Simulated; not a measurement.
Results of a calculation; reference values are marked as such.
Neutral moscovium, configuration [Rn] 5f14 6d10 7s2 7p3 (a chosen configuration; the ground configuration is not known). Code: a radial shooting solver on a logarithmic mesh with Libxc functionals. Model: non-relativistic Kohn-Sham, PBE, spin-polarised, spherical densities, point nucleus; open shells are filled with parallel spins first (spin-orbit coupling, left out, can overturn this in heavy ions); relativity is left out, which matters for an element this heavy.

Normalised radial functions P(r) = r R(r), r in bohr:

r,6p up,6p down
0.0006014,0.0007,0.0007
0.0007058,0.0009,0.0009
0.0008349,0.0013,0.0013
0.0009797,0.0017,0.0017
0.00115,0.0024,0.0024
0.001349,0.0032,0.0032
0.001583,0.0044,0.0044
0.001858,0.0059,0.0059
0.002198,0.0081,0.0081
0.002579,0.0110,0.0110
0.003027,0.0147,0.0147
0.003552,0.0196,0.0197
0.004168,0.0261,0.0261
0.004892,0.0344,0.0344
0.005787,0.0457,0.0457
0.006791,0.0592,0.0592
0.007969,0.0760,0.0760
0.009352,0.0961,0.0962
0.01097,0.1197,0.1198
0.01288,0.1462,0.1463
0.01511,0.1744,0.1745
0.01788,0.2032,0.2033
0.02098,0.2260,0.2261
0.02462,0.2390,0.2391
0.02889,0.2355,0.2356
0.0339,0.2087,0.2087
0.03979,0.1525,0.1526
0.04707,0.0602,0.0602
0.05523,-0.0536,-0.0536
0.06481,-0.1760,-0.1761
0.07606,-0.2793,-0.2794
0.08926,-0.3284,-0.3285
0.1047,-0.2911,-0.2912
0.1239,-0.1450,-0.1451
0.1454,0.0716,0.0717
0.1706,0.2970,0.2972
0.2002,0.4375,0.4376
0.235,0.4092,0.4093
0.2758,0.1871,0.1871
0.3262,-0.1811,-0.1812
0.3828,-0.5060,-0.5061
0.4492,-0.6385,-0.6387
0.5272,-0.4845,-0.4846
0.6186,-0.0773,-0.0772
0.726,0.4373,0.4375
0.852,0.8774,0.8778
1.008,1.1167,1.1172
1.183,1.0984,1.0992
1.388,0.9014,0.9021
1.629,0.6310,0.6308
1.911,0.3797,0.3782
2.243,0.1963,0.1941
2.653,0.0827,0.0807
3.114,0.0303,0.0290
3.654,0.0090,0.0085
4.288,0.0021,0.0020
5.032,0.0004,0.0004
5.905,0.0001,0.0000
6.985,0.0000,0.0000
8.197,0.0000,0.0000
9.619,0.0000,0.0000
11.29,0.0000,0.0000

6p up: eigenvalue -75.572 eV, 4 radial nodes at r = 0.0514, 0.138, 0.301, 0.634 bohr, <r> = 1.16 bohr, 90 % of the charge inside 1.65 bohr. 6p down: eigenvalue -75.472 eV, 4 radial nodes at r = 0.0514, 0.138, 0.301, 0.634 bohr, <r> = 1.16 bohr, 90 % of the charge inside 1.65 bohr.

Run time: the calculation behind this needed 0.33 s of wall time on one thread (processor not recorded).
